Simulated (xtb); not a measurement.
xtb input (GFN2-xTB):

```bash
xtb mol.xyz --gfn 2 --sp --chrg 0 --uhf 1
```
mol.xyz:
```
5

B     -0.23786288     0.00343873     0.81000921
B      0.20188960    -0.00291868    -0.68750716
H     -0.56932867     0.00823067     1.93877017
H      0.33858303     1.02002683    -1.29056935
H      0.41061205    -1.03085779    -1.26071108
```

Output:

```
           -------------------------------------------------
          |                Calculation Setup                |
           -------------------------------------------------

           -------------------------------------------------
          |                 G F N 2 - x T B                 |
           -------------------------------------------------

        Reference                      10.1021/acs.jctc.8b01176
      * Hamiltonian:
        H0-scaling (s, p, d)           1.850000    2.230000    2.230000
        zeta-weighting                 0.500000
      * Dispersion:
        s8                             2.700000
        a1                             0.520000
        a2                             5.000000
        s9                             5.000000
      * Repulsion:
        kExp                           1.500000    1.000000
        rExp                           1.000000
      * Coulomb:
        alpha                          2.000000
        third order                    shell-resolved
        anisotropic                    true
        a3                             3.000000
        a5                             4.000000
        cn-shift                       1.200000
        cn-exp                         4.000000
        max-rad                        5.000000

          ...................................................
          :                      SETUP                      :
          :.................................................:
          :  # basis functions                  11          :
          :  # atomic orbitals                  11          :
          :  # shells                            7          :
          :  # electrons                         9          :
          :  max. iterations                   250          :
          :  Hamiltonian                  GFN2-xTB          :
          :  restarted?                      false          :
          :  GBSA solvation                  false          :
          :  PC potential                    false          :
          :  electronic temp.          300.0000000     K    :
          :  accuracy                    1.0000000          :
          :  -> integral cutoff          0.2500000E+02      :
          :  -> integral neglect         0.1000000E-07      :
          :  -> SCF convergence          0.1000000E-05 Eh   :
          :  -> wf. convergence          0.1000000E-03 e    :
          :  Broyden damping             0.4000000          :
          :  net charge                          0          :
          :  unpaired electrons                  1          :
          ...................................................

 iter      E             dE          RMSdq      gap      omega  full diag
   1     -3.8258825 -0.382588E+01  0.165E+01    1.67       0.0  T
   2     -3.8792163 -0.533337E-01  0.112E+01    1.19       1.0  T
   3     -3.5499153  0.329301E+00  0.737E+00    3.67       1.0  T
   4     -3.9206390 -0.370724E+00  0.197E+00    1.37       1.0  T
   5     -3.9338978 -0.132588E-01  0.893E-01    1.44       1.0  T
   6     -3.9339298 -0.320822E-04  0.676E-01    1.54       1.0  T
   7     -3.9350245 -0.109469E-02  0.109E-01    1.51       1.0  T
   8     -3.9350461 -0.215332E-04  0.464E-02    1.51       1.0  T
   9     -3.9350465 -0.405122E-06  0.253E-02    1.51       1.8  T
  10     -3.9350487 -0.218704E-05  0.580E-03    1.51       7.7  T
  11     -3.9350487 -0.441377E-07  0.874E-04    1.51      51.2  T
  12     -3.9350487 -0.273912E-08  0.128E-04    1.51     348.7  T

   *** convergence criteria satisfied after 12 iterations ***

         #    Occupation            Energy/Eh            Energy/eV
      -------------------------------------------------------------
         1        2.0000           -0.4773763             -12.9901
         2        2.0000           -0.4617937             -12.5660
         3        2.0000           -0.4043168             -11.0020
         4        2.0000           -0.3855325             -10.4909
         5        1.0000           -0.3120448              -8.4912 (HOMO)
         6                         -0.2565001              -6.9797 (LUMO)
         7                         -0.1492816              -4.0622
         8                          0.2404843               6.5439
         9                          0.3422084               9.3120
        10                          0.3684961              10.0273
        11                          0.7632521              20.7691
      -------------------------------------------------------------
                  HL-Gap            0.0555447 Eh            1.5114 eV
             Fermi-level           -0.3165305 Eh           -8.6132 eV

 SCC (total)                   0 d,  0 h,  0 min,  0.003 sec
 SCC setup                      ...        0 min,  0.000 sec (  4.361%)
 Dispersion                     ...        0 min,  0.000 sec (  1.736%)
 classical contributions        ...        0 min,  0.000 sec (  0.964%)
 integral evaluation            ...        0 min,  0.000 sec (  7.853%)
 iterations                     ...        0 min,  0.002 sec ( 63.575%)
 molecular gradient             ...        0 min,  0.000 sec ( 15.042%)
 printout                       ...        0 min,  0.000 sec (  5.878%)

         :::::::::::::::::::::::::::::::::::::::::::::::::::::
         ::                     SUMMARY                     ::
         :::::::::::::::::::::::::::::::::::::::::::::::::::::
         :: total energy              -3.888393837096 Eh    ::
         :: gradient norm              0.022102027499 Eh/a0 ::
         :: HOMO-LUMO gap              1.511446996268 eV    ::
         ::.................................................::
         :: SCC energy                -3.935048673128 Eh    ::
         :: -> isotropic ES            0.027438860794 Eh    ::
         :: -> anisotropic ES          0.004598273217 Eh    ::
         :: -> anisotropic XC         -0.001621554019 Eh    ::
         :: -> dispersion             -0.001253867500 Eh    ::
         :: repulsion energy           0.046654836033 Eh    ::
         :: add. restraining           0.000000000000 Eh    ::
         :: total charge               0.000000000000 e     ::
         :::::::::::::::::::::::::::::::::::::::::::::::::::::

           -------------------------------------------------
          |                Property Printout                |
           -------------------------------------------------

    * Orbital Energies and Occupations

         #    Occupation            Energy/Eh            Energy/eV
      -------------------------------------------------------------
         1        2.0000           -0.4773763             -12.9901
         2        2.0000           -0.4617937             -12.5660
         3        2.0000           -0.4043168             -11.0020
         4        2.0000           -0.3855325             -10.4909
         5        1.0000           -0.3120448              -8.4912 (HOMO)
         6                         -0.2565001              -6.9797 (LUMO)
         7                         -0.1492816              -4.0622
         8                          0.2404843               6.5439
         9                          0.3422084               9.3120
        10                          0.3684961              10.0273
        11                          0.7632521              20.7691
      -------------------------------------------------------------
                  HL-Gap            0.0555447 Eh            1.5114 eV
             Fermi-level           -0.3165305 Eh           -8.6132 eV

     #   Z          covCN         q      C6AA      α(0)
     1   5 B        1.912     0.181    38.319    13.029
     2   5 B        2.833     0.080    20.089     7.486
     3   1 H        0.937    -0.095     5.396     3.632
Note: The following floating-point exceptions are signalling: IEEE_DENORMAL
normal termination of xtb
     4   1 H        0.929    -0.083     4.985     3.491
     5   1 H        0.929    -0.083     4.985     3.491

 Mol. C6AA /au·bohr⁶  :        302.405497
 Mol. C8AA /au·bohr⁸  :       8210.104128
 Mol. α(0) /au        :         31.129197

Wiberg/Mayer (AO) data.
largest (>0.10) Wiberg bond orders for each atom

 ---------------------------------------------------------------------------
     #   Z sym  total        # sym  WBO       # sym  WBO       # sym  WBO
 ---------------------------------------------------------------------------
     1   5 B    2.678 --     2 B    1.547     3 H    0.985
     2   5 B    3.387 --     1 B    1.547     5 H    0.918     4 H    0.918
     3   1 H    0.991 --     1 B    0.985
     4   1 H    0.993 --     2 B    0.918
     5   1 H    0.993 --     2 B    0.918
 ---------------------------------------------------------------------------

Topologies differ in total number of bonds
Writing topology from bond orders to xtbtopo.mol

molecular dipole:
                 x           y           z       tot (Debye)
 q only:       -0.065       0.001       0.221
   full:       -0.110       0.002       0.375       0.993
molecular quadrupole (traceless):
                xx          xy          yy          xz          yz          zz
 q only:        1.005       0.036       0.293       0.740       0.003      -1.298
  q+dip:       -0.908      -0.029      -0.380      -0.705      -0.001       1.287
   full:        0.775       0.021       0.456       0.645      -0.002      -1.232

           -------------------------------------------------
          | TOTAL ENERGY               -3.888393837096 Eh   |
          | GRADIENT NORM               0.022102027499 Eh/α |
          | HOMO-LUMO GAP               1.511446996268 eV   |
           -------------------------------------------------

------------------------------------------------------------------------
------------------------------------------------------------------------
 total:
 SCF:
```
